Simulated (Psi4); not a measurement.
C2H4O2, charge +1, doublet, at a GFN2-xTB geometry (a state made from the parent by changing its charge; the spin is typed, not shown lowest), with bond 7-1 at 1.3 times its length. Base run: BLYP/3-21G run with Psi4.

The Psi4 input:
```
memory 2 GB

molecule mol {
1 2
  C    -1.320427   -0.342337    0.109692
  C     0.167732    0.076552   -0.039353
  O     1.013840   -0.618122    0.593015
  O     0.220805    1.028453   -0.764946
  H    -2.007806    0.292909   -0.458542
  H    -1.372665   -1.364843   -0.283661
  H    -1.609333   -0.209966    1.499668
  H     1.962149   -0.375491    0.516719
}

set basis 3-21g
set reference uks

energy('blyp')
print_variables()
```

Variants of this job, named by their change:

```tsv
change	ΔE vs base (mEh)	SCF cycles	grid points	basis functions
base	0.000	11	171071	44
puream = false	0.000	11	171071	44
scf_type = out_of_core	0.150	11	171071	44
dft_radial_scheme = becke	0.000	11	149990	44
df_basis_scf = def2-universal-jkfit	0.000	11	171071	44
dft_spherical_points = 590	-0.003	11	333855	44
scf_type = dfdirj+cosx	0.010	12	171071	44
e_convergence = 1e-8	0.000	11	171071	44
dft_nuclear_scheme = becke	0.001	11	170269	44
guess = huckel	0.000	13	171071	44
dft_radial_scheme = mura	0.000	11	173232	44
scf_type = pk	0.150	11	171071	44
guess = sapgau	0.000	11	171071	44
```

Open shells are given as the SCF converged; they aren't shown to be the lowest states, and a large step between rows can be another state.
